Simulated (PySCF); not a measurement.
CS, charge +1, doublet, at a GFN2-xTB geometry (a state made from the parent by changing its charge; the spin is typed, not shown lowest).

PySCF was given this input:
```python
from pyscf import gto, scf, dft

mol = gto.M(
    atom='''
C    -0.00000000   -0.00000000   -1.07903369
S     0.00000000    0.00000000    0.40463763
''',
    basis='def2-svp',
    charge=1,
    spin=1,
    verbose=5,
)

mf = dft.UKS(mol)
mf.xc = 'pbe'
mf.kernel()
mf.analyze()
```

**Question.** What is the computed HOMO energy (PySCF with PBE/def2-SVP)?

**Answer.** -17.40 eV

**Question.** What is the computed total energy (PBE/def2-SVP)?

**Answer.** -435.4234 Eh

**Question.** What nuclear repulsion energy does PBE/def2-SVP give?

**Answer.** 34.2401 Eh

**Question.** What <S^2> does PBE/def2-SVP give?

**Answer.** 0.779

**Question.** Estimate the number of basis functions that PBE/def2-SVP returns for this input.

**Answer.** 32

These values belong to the state on which the SCF converged, which isn't shown to be the lowest.
